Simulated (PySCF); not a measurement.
Input for PySCF:
```python
from pyscf import gto, scf, dft

mol = gto.Mole()
mol.atom = '''
    C     0.16847830   -0.04551997   -0.02256344
    O     0.20326158    1.25801242   -0.63129392
    O    -1.11420841   -0.29929102    0.41808747
    H    -1.68865752    0.68512065    0.36160324
    C     0.82103489   -0.88645962    0.11804264
    H     0.80902111   -1.80233778    0.55572864
    H     1.99863625   -0.91715679   -0.37663223
'''
mol.basis = 'sto-3g'
mol.spin = 1
mol.verbose = 4
mol.build()

mf = dft.UKS(mol)
mf.xc = 'r2scan'
mf.kernel()
g = mf.nuc_grad_method()
grad = g.kernel()
```

Task: What nuclear repulsion energy does R2SCAN/STO-3G, gradient in PySCF give?

Result: 115.1824 Eh

Task: What is the computed dipole moment (R2SCAN/STO-3G, gradient)?

Result: 0.51 D

Task: What is the computed <S^2> (R2SCAN/STO-3G, gradient)?

Result: 0.753

Task: Estimate the HOMO energy that R2SCAN/STO-3G, gradient returns for this input.

Result: -3.16 eV

The molecule is the radical CH2COOH at a strongly distorted geometry with a much too short C–C bond, so these aren't values of the relaxed radical. The HOMO is the highest occupied level of both spins, here a beta one. These values belong to the state on which the SCF converged, which isn't shown to be the lowest.

Task: Roughly what does it cost on one core?

Result: very roughly 15 core-seconds.
